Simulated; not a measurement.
Isoelectronic series with 1 electrons, each ion in its NIST ground configuration. All-electron calculation, non-relativistic Kohn-Sham, PBE, spin-polarised, spherical densities, point nucleus; open shells are filled with parallel spins first (spin-orbit coupling, left out, can overturn this in heavy ions). Program: a radial shooting solver on a logarithmic mesh with Libxc functionals. Total energies (hartree) and mean radii <r> (bohr):

ion    configuration  E (hartree)    1s up
H                1s1     -0.49999    1.542
C5+              1s1    -17.96762   0.2512
S15+             1s1   -127.90194  0.09392
Sc20+            1s1   -220.36912  0.07153
Fe25+            1s1   -337.83630  0.05776
Ga30+            1s1   -480.30349  0.04843
Kr35+            1s1   -647.77068  0.04170
Nb40+            1s1   -840.23787  0.03661
Pd45+            1s1  -1057.70506  0.03263
Sb50+            1s1  -1300.17226  0.02943
Ba55+            1s1   -1567.6395  0.02680
Pm60+            1s1   -1860.1067  0.02460
Dy65+            1s1   -2177.5738  0.02274
Lu70+            1s1   -2520.0410  0.02114
Os75+            1s1   -2887.5082  0.01974
Tl80+            1s1   -3279.9754  0.01853
Rn85+            1s1   -3697.4426  0.01745
Pa90+            1s1   -4139.9098  0.01649

Timing: 18 timed runs behind this took 0.02 to 0.03 s of wall time each (median 0.03 s), on one thread (processor not recorded).
